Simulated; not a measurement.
Results of a calculation; reference values are marked as such.
The table gives one normalised radial function P(r) = r R(r) (large component) of At2.5+ in [Xe] 4f14 5d9.5 6s2 6p3 (r in bohr). Code: a radial shooting solver on a logarithmic mesh with Libxc functionals. Model: Dirac Kohn-Sham, PBE, spin-unpolarised, spherical densities, point nucleus; open shells are shared between the two j in proportion to 2j + 1.

r,P
0.0007944,0.0386
0.001077,0.0476
0.001447,0.0578
0.001962,0.0694
0.002637,0.0813
0.003574,0.0927
0.004806,0.1010
0.006513,0.1030
0.008756,0.0937
0.01187,0.0670
0.01596,0.0203
0.02162,-0.0467
0.02907,-0.1158
0.03909,-0.1567
0.05297,-0.1252
0.07122,-0.0021
0.09652,0.1633
0.1298,0.2182
0.1759,0.0425
0.2365,-0.2384
0.3205,-0.2800
0.4309,0.0738
0.5839,0.4491
0.7851,0.3112
1.064,-0.3070
1.431,-0.8083
1.923,-0.8296
2.607,-0.4919
3.504,-0.1746
4.749,-0.0320
6.385,-0.0027

Which n and l does it have? It may be an empty orbital.

Answer. n = 6, l = 0: the number of nodes gives n - l - 1 = 5, the rise at small r points to l (this Dirac orbital starts as r^gamma with gamma = sqrt((l + 1)^2 - (Z/c)^2) = 0.78; the j = 1/2 orbital of l + 1 starts with the same power, but with a smaller coefficient, and then steepens), and the extent must fit the shell. The curve is that of 6s1/2. 6s1/2: eigenvalue -43.313 eV, 5 radial nodes at r = 0.0176, 0.0715, 0.184, 0.411, 0.927 bohr, <r> = 1.85 bohr, 90 % of the charge inside 2.64 bohr.

Run time: the run behind this took 0.19 s on one thread (processor not recorded).
